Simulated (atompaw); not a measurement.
# Pseudopotential generation for Be (Z = 4): PAW (atompaw), PBE, scalar-relativistic.

The input file (atompaw 4.2.0.5):

```
Be 4
GGA-PBE scalarrelativistic loggrid 1500 logderivrange -2 5 176
2 2 0 0 0 0
2 1 0
0 0 0
c
v
v
1
3.00 2.85 2.40 1.75
y
2.15
n
y
1.65
n
custom rrkj gramschmidtortho sinc
2 0.5 troulliermartins
2.25
3.00
3.00
3.00
PWSCFOUT
UPFDX 0.0125d0 UPFXMIN -7.d0 UPFZMESH 4.d0
END
```

Command:

```bash
atompaw < Be.input > Be.log
```

Output (summary file):

```
Completed calculations for Be (AE)

 Exchange-correlation type: GGA, Perdew-Burke-Ernzerhof

 Radial integration grid is logarithmic
 r0 =   1.7861479E-03 h =   7.1445917E-03   n =      1500 rmax =   8.0000000E+01

 Scalar relativistic calculation

 AEatom converged in  21 iterations
   nz     =   4.00
   delta  =       1.317533705454E-18

 All Electron Orbital energies:
  n  l      occupancy      energy
  1  0      2.0000000E+00 -7.8065188E+00
  2  0      2.0000000E+00 -4.1230618E-01
  2  1      0.0000000E+00 -1.4834216E-01

 Total energy
   Total                    :      -29.26574374827557

 ---
 Completed calculations for Be (SC)

 Exchange-correlation type: GGA, Perdew-Burke-Ernzerhof

 Radial integration grid is logarithmic
 r0 =   1.7861479E-03 h =   7.1445917E-03   n =      1500 rmax =   8.0000000E+01

 Scalar relativistic calculation

 SCatom converged in   1 iterations
   nz     =   4.00
   delta  =       1.316815878857E-20

 Valence Electron Orbital energies:
  n  l      occupancy      energy
   2  0      2.0000000E+00 -4.1230618E-01
   2  1      0.0000000E+00 -1.4834216E-01

 Total energy
   Total                    :      -29.26574374827210
   Valence                  :       -6.54376980011488

 PAW parameters:
       lmax =            1
         rc =    3.0104459872666647
        irc =         1041
   rc_shape =    2.8635029024987455
    rc_vloc =    2.4120060448830491
    rc_core =    1.7483479438950060
   Vloc: Norm-conserving Troullier-Martins with l= 2;e=   5.0000E-01
   Projector type: RRKJ pseudization + Gram-Schmidt ortho.
   Sinc^2 compensation charge shape zeroed at   2.8635E+00

 Number of basis functions     4
 No.   n  nodes  l      Energy         Cp coeff         Occ
  1    2    1    0   -0.4123062E+00  0.1000000E+01  0.2000000E+01
  2  999    2    0    0.2150000E+01  0.1119892E+00  0.0000000E+00
  3    2    0    1   -0.1483422E+00  0.1000000E+01  0.0000000E+00
  4  999    1    1    0.1650000E+01  0.9856509E+01  0.0000000E+00

 Eigenvalues of overlap operator (in the basis of projectors):
    1        1.51462970E-01
    2        1.69851422E+00
    3        2.16585598E+00
    4        7.92758763E+03

 Orbital leakage outside PAW augmentation regions
   orb  is_core?  %out_of_sphere
   1 0    T           0.00
   2 0    F          30.47
   2 1    F          47.08

 Summary of PAW energies
   Total valence energy     :     -6.54378202749941
   Smooth energy            :     -0.23537781352124
   One center               :     -6.30840421397816
   Smooth kinetic           :      0.68958575700664
   Vloc energy              :     -0.39458752299547
   Smooth exch-corr         :     -0.91764131130316
   One-center xc            :     -4.52185403110035
```

The run took about 1.3 s on one core of a shared server CPU.
